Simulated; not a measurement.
The bohrium ion Bh+ inside a hard spherical wall (all orbitals vanish at R), configuration held at [Rn] 5f14 6d4 7s2 and not refilled when levels cross. All-electron calculation, scalar-relativistic Kohn-Sham, PBE, spin-polarised, spherical densities, finite nucleus; open shells are filled with parallel spins first (spin-orbit coupling, left out, can overturn this in heavy ions); Fermi nuclear charge, rms radius 5.97 fm (estimated from 0.836 A^(1/3) + 0.57 fm). Program: a radial shooting solver on a logarithmic mesh with Libxc functionals. Eigenvalues in eV for spin up, with the zero of energy where the potential of the charges vanishes at infinity; a dash marks a level that is unbound or too diffuse for the functional's potential to be trusted. A positive occupied level is held by the wall or, in an anion where self-interaction has pushed it up, behind a barrier. The pressure on the wall is -dE/dV.

R (bohr)  E (hartree)  kinetic (hartree)    e(6p)    e(5f)    e(7s)    e(6d)  e(7p, empty)  e(7d, empty)  pressure (GPa)
free      -41479.5772          52902.622  -53.833  -45.814  -15.699  -13.917        -7.396             -               0
15        -41479.5772          52902.622  -53.833  -45.814  -15.699  -13.917        -7.396             -        < 0.0001
10        -41479.5772          52902.623  -53.832  -45.813  -15.698  -13.916        -7.383        -1.671        0.000556
5         -41479.4990          52903.247  -52.330  -44.209  -14.180  -12.545        -3.580        10.344            11.9
3.5       -41478.6394          52907.823  -46.023  -37.044   -4.077   -5.580        14.553        42.501             309
3         -41477.2762          52914.243  -40.318  -30.404    8.664    1.966        34.807        72.225            1120
2         -41459.7842          52987.990    3.037   12.494   124.04   63.588        189.36        264.99           29100
1.5       -41399.7854          53211.640   116.88   94.153   398.67   215.19        517.14        633.97          258000

Cost: 8 timed runs behind this took 0.44 to 0.59 s of wall time each (median 0.48 s), on one thread (processor not recorded).
